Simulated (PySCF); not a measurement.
**Computed data sheet: (CF3CO)2O, `O=C(OC(=O)C(F)(F)F)C(F)(F)F`**

Compound: (CF3CO)2O, C4F6O3.
Atom-mapped SMILES: `[O:1]=[C:2]([O:3][C:4](=[O:5])[C:6]([F:7])([F:8])[F:9])[C:10]([F:11])([F:12])[F:13]`

Structural features include: anhydride, CF3 group and C–F bond.

**PBE0-D3(BJ)/def2-SVP geometry optimisation, gas phase (PySCF)**

```
Point group                  : C2
Rotational constants A, B, C : 1.639, 0.432, 0.396 GHz
```

From wB97X-D/def2-SVPD ground state and vertical TDDFT (core frozen in the response) (PySCF):

```
Dipole moment                                                     : 1.32 D
HOMO energy                                                       : -11.59 eV
LUMO energy                                                       : -0.92 eV
HOMO–LUMO gap                                                     : 10.67 eV
Lowest singlet excitation                                         : 5.02 eV (247 nm, f = 0.002)
Strongest line among the 10 lowest singlet transitions            : S9 at 9.34 eV (133 nm, f = 0.079)
Lowest triplet excitation (Tamm–Dancoff)                          : 4.51 eV
Static isotropic polarisability                                   : 61.7 au
Electronic spatial extent ⟨r²⟩ about the centre of nuclear charge : 2521 bohr²
```

B3LYP/pcSseg-2 ground state and GIAO shieldings, non-relativistic (PySCF):

```
13C chemical shifts (computed TMS as zero) by class         : 161.2 (C2/C4), 124.2 (C6/C10) ppm
Isotropic shieldings of nuclei other than C and H, by class : -160 (O1/O5), 41 (O3), 258 (F7/F8/F9/F11/F12/F13) ppm
```

**B3LYP/pcJ-1 indirect spin-spin coupling, non-relativistic, gas phase (PySCF)**

```
Largest of the computed one-bond spin–spin couplings (means over like bonds) : 19F–13C -355.4 (F7–C6 and 5 like it) Hz
```

Monoisotopic mass (most abundant isotopes): 209.9752 u.

The largest Löwdin shares of the LUMO are 0.20 on C2, 0.20 on C4, 0.19 on O1 and 0.19 on O5. The largest Löwdin shares of the HOMO are 0.31 on O5, 0.31 on O1 and 0.07 on O3. No computed singlet falls in the visible range (750 to 380 nm, 1.65 to 3.26 eV); S1 lies 1.76 eV above its blue end. The principal polarisabilities are 50.3, 63.0 and 71.9 au; their mean is the isotropic value. The dipole matches unit charges of opposite sign 0.28 Å apart (1 e·Å = 4.8032 D).

 NMR classes are plain means over equivalent atoms (diastereotopic ones count apart unless rotation or inversion swaps them), as if these changed places fast; in this geometry the members of some classes differ.

The values belong to the conformer `[O:1]=[C:2]([O:3][C:4](=[O:5])[C:6]([F:7])([F:8])[F:9])[C:10]([F:11])([F:12])[F:13]`: O1–C2–O3–C4 21°, C2–O3–C4–O5 21°, O3–C4–C6–F7 -61°, O1–C2–C10–F11 119°.

One-bond C–F couplings are unscaled; at this level they come out some 30 % too large in size.

Wall times with 13 atoms in the input: TDDFT wB97X-D/def2-SVPD, 60 s; B3LYP/pcJ-1 indirect spin-spin coupling, 86 s; B3LYP/pcSseg-2 NMR shielding, 92 s; PBE0-D3(BJ)/def2-SVP geometry optimisation, 2.8 min. They ran on 2 threads of Intel Xeon Platinum 8488C. Each time covers all that its run computed. The hosts were shared with other jobs, which can slow a run.
